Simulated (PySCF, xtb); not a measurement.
(E)-1-chloro-1-fluoroprop-1-ene (C3H4ClF), SMILES F/C(=C\C)Cl.

Harmonic wavenumbers (cm⁻¹) from xtb with GFN2-xTB at its own minimum, in rising order: 136, 208, 210, 342, 432, 478, 728, 816, 998, 1009, 1031, 1131, 1254, 1399, 1464, 1472, 1722, 3009, 3023, 3064, 3112.

Task: What does B3LYP-D3(BJ)/def2-SVP (PySCF 2.14.0) give at its own minimum? (Estimate from the structure and the level; the computed values follow.)

Result: 142, 209, 229, 381, 465, 560, 767, 824, 998, 1046, 1062, 1154, 1326, 1401, 1459, 1461, 1761, 3025, 3085, 3142, 3204. Paired by order, the mean absolute difference is 33 cm⁻¹ and the zero-point energies are 38.6 and 39.6 kcal/mol.
